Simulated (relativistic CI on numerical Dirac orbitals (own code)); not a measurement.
## Sensitivity of the levels of Og³⁵⁺ to α and to the nuclear radius

Method of calculation: Dirac-Coulomb-Breit CI, orbitals from a KLI potential per configuration, derivatives by finite differences, unscaled Slater integrals, QED left out (own radial code, finite nucleus).

Configuration list (outside the closed core [Xe] 4f14 5d10): 5f3 6s2, 5f5, 5f4 6s, 5f 6s2 6p2, 5f2 6s2 6p, 5f 6s2 6d2, 5f2 6s2 6d, 5f 6s2 6p 6d. Levels of other configurations are missing.

With x = (α/α₀)² − 1 an excitation energy changes as ω = ω₀ + qx; K = 2q/ω₀ is the relative enhancement. Terms are leading LS components, so labels can repeat. The field-shift factor is F = δν/δ⟨r²⟩ for the transition from the lowest level.

Lowest level 5f5 4G°_5/2.

```tsv
Level	ω₀ (cm⁻¹)	q (cm⁻¹)	K	F (GHz/fm²)
5f5 6H°_7/2	77880.7	84490	2.17	63.8
5f5 6H°_5/2	84125.3	83290	1.98	60.9
5f5 4F°_3/2	87983.8	83040	1.89	63
5f5 6F°_1/2	96697.1	86250	1.78	63.8
5f5 2L°_15/2	103437.1	79950	1.55	66.9
5f5 6H°_9/2	104664.9	88430	1.69	74
5f5 4I°_11/2	111666.4	84640	1.52	76.7
5f5 2K°_13/2	115361.9	84350	1.46	78.7
5f5 6F°_7/2	120028.1	93510	1.56	89.7
5f4 6s 6I_7/2	123181.2	-2.49e+06	-40.4	23500
5f5 2G°_9/2	132371.7	91910	1.39	88.8
5f4 6s 4H_9/2	139033.1	-2.478e+06	-35.7	23400
5f5 4P°_5/2	140645.3	87500	1.24	91.1
5f5 4G°_11/2	146844.2	90930	1.24	99.3
5f5 4P°_3/2	151724.8	82380	1.09	93.1
5f4 6s 4F_3/2	154640.7	-2.49e+06	-32.2	23500
5f4 6s 4F_5/2	160328.5	-2.484e+06	-31	23500
5f5 6H°_9/2	173587.5	154200	1.78	165
5f5 6F°_5/2	176990.9	160100	1.81	174
5f5 4F°_3/2	182950.1	161900	1.77	167
5f5 4M°_15/2	183682.7	164900	1.8	139
5f5 6H°_11/2	184229.6	167400	1.82	135
5f5 2G°_7/2	185216.6	152500	1.65	137
```

At this charge transitions that keep the count of f electrons are usually good to a few per cent. Terms inside the open d or f shell come out 10 to 20 % too wide with unscaled integrals. Levels that differ in their count of f electrons can be misplaced by several ten thousand cm⁻¹, since the correlation energy of f electrons is missing or only estimated; rates across such gaps can be off by orders of magnitude.
